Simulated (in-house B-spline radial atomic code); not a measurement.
# Fm+: [Rn] 5f12 7s1

Level of theory: Dirac-Kohn-Sham BHandHLYP, spherical fractional occupations, Fermi nucleus of rms radius 5.88517 fm; calculated with an all-electron radial atomic-structure program (B-spline basis).

Z_r = [3n² - l(l+1)]/(2<r>); Z_e = n√(-2ε); the last column is Slater's effective charge. Values are occupation-weighted means over j. An effective charge above Z reflects the relativistic contraction of the inner shells.

| shell | electrons | ε (eV) | <r> (bohr) | Z_r | Z_e | Slater |
| --- | --- | --- | --- | --- | --- | --- |
| 1s | 2 | -142600 | 0.01201 | 124.93 | 102.38 | 99.70 |
| 2s | 2 | -27624 | 0.04947 | 121.28 | 90.12 | 95.85 |
| 2p | 6 | -22828 | 0.04711 | 106.13 | 81.92 | 95.85 |
| 3s | 2 | -7204.9 | 0.1294 | 104.37 | 69.04 | 88.75 |
| 3p | 6 | -5867.4 | 0.1344 | 93.01 | 62.30 | 88.75 |
| 3d | 10 | -4599.3 | 0.1247 | 84.21 | 55.16 | 78.85 |
| 4s | 2 | -1950.3 | 0.2791 | 85.99 | 47.89 | 72.25 |
| 4p | 6 | -1504.7 | 0.3015 | 76.29 | 42.07 | 72.25 |
| 4d | 10 | -1032.8 | 0.3146 | 66.76 | 34.85 | 60.85 |
| 4f | 14 | -592.42 | 0.3049 | 59.04 | 26.39 | 49.45 |
| 5s | 2 | -461.64 | 0.5695 | 65.85 | 29.12 | 42.35 |
| 5p | 6 | -315.54 | 0.64 | 57.04 | 24.08 | 42.35 |
| 5d | 10 | -154.39 | 0.7469 | 46.19 | 16.84 | 28.85 |
| 6s | 2 | -73.082 | 1.264 | 42.71 | 13.91 | 12.05 |
| 6p | 6 | -37.356 | 1.591 | 33.30 | 9.94 | 12.05 |
| 5f | 12 | -14.548 | 1.117 | 28.21 | 5.17 | 18.15 |
| 7s | 1 | -9.3591 | 3.639 | 20.20 | 5.81 | 3.20 |

The least bound orbital is 7s1/2 at -9.359 eV, and it is also the most diffuse (<r> = 3.639 bohr).

Spin-orbit splittings of the orbital energies (j = l + 1/2 above j = l - 1/2 when positive): 2p 5850 eV, 3p 1383 eV, 3d 264.9 eV, 4p 377.7 eV, 4d 67.25 eV, 4f 18.58 eV, 5p 97.43 eV, 5d 14.66 eV, 6p 15.6 eV, 5f 2.06 eV.

For the 1s electron the small component carries 15.5 % of the norm, the zero-frequency Breit interaction raises the level by 687.9 eV, self-energy by 496.7 eV, and vacuum polarisation lowers it by 141.2 eV.

The density falls to 0.001 bohr⁻³ at 4.4 bohr; Σ<r²> = 68.083 bohr² gives, by the non-relativistic formula and without the paramagnetism of open shells, a Langevin diamagnetic susceptibility of -53.92×10⁻⁶ cm³/mol.

Caution: exact exchange at fractional occupations of open shells leaves self-interaction of up to several eV.

Run time: the calculation behind this took 6.8 s of wall time on one thread (processor not recorded).
